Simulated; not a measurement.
**A small benchmark: atomisation enthalpy at 298 K**

6 molecules with nitrogen; the atomisation enthalpy at 298 K in kJ/mol, computed less measured. Shapes, held fixed at every level: PBE0-D4/def2-TZVP. Flexible molecules stand in one conformer, not always the lowest. Thermal terms are harmonic and unscaled (PBE0-D4/def2-TZVP); the spin-orbit lowering of the free atoms is taken from their spectra. Programs: an electronic-structure code. Measured values: CRC Handbook of Chemistry and Physics.

Levels: A = HF/def2-SVP; B = B3LYP-D4/def2-TZVPP; C = BHLYP-D4/def2-TZVPP; D = r2SCAN0-D4/def2-TZVPP.

```tsv
molecule	from tabulated heats	A	B	C	D
CHNS (isothiocyanic acid)	1557	-638	+19	-96	-46
CH6N2 (methylhydrazine)	2875	-996	+24	-92	-74
C3H7N (cyclopropylamine)	4072	-1139	+8	-114	-48
C2H8N2 (ethylenediamine)	4141	-1281	+18	-120	-82
C4H9NO (isobutyramide)	5834	-1623	+10	-185	-83
C6H9N (SMILES N#CC1CCCC1)	6692	-1779	-20	-222	-105
```

Question: Which level does best on this set, which worst, and which err to one side?

Answer: 
```tsv
level	kind	mean error	mean absolute error	worst case
HF/def2-SVP	Hartree–Fock	-1242.7	1242.7	C6H9N
B3LYP-D4/def2-TZVPP	global hybrid	+9.8	16.5	CH6N2
BHLYP-D4/def2-TZVPP	global hybrid	-138.2	138.2	C6H9N
r2SCAN0-D4/def2-TZVPP	global hybrid	-73.0	73.0	C6H9N
```

On this set B3LYP-D4/def2-TZVPP has the smallest mean absolute error and HF/def2-SVP the largest. HF/def2-SVP is too low in 6 of 6; B3LYP-D4/def2-TZVPP is too high in 5 of 6; BHLYP-D4/def2-TZVPP is too low in 6 of 6; r2SCAN0-D4/def2-TZVPP is too low in 6 of 6. Heats of the atoms come from ATcT where it has them. The levels differ in basis as well as in method. For HF/def2-SVP and BHLYP-D4/def2-TZVPP and r2SCAN0-D4/def2-TZVPP the error tends to grow with the atomisation enthalpy. Hartree–Fock lacks correlation and underbinds. The set is small.

Time and hardware: 30 timed runs behind this (inputs of 4 to 16 atoms) needed 1.4 s to 4.1 min of wall time each (median 3.1 s), on 2 to 4 threads of various AMD EPYC and Arm Neoverse processors (where recorded), plus one NVIDIA H100 GPU for 10 of the runs. Some hosts and some GPUs were shared, and the program was a development build.
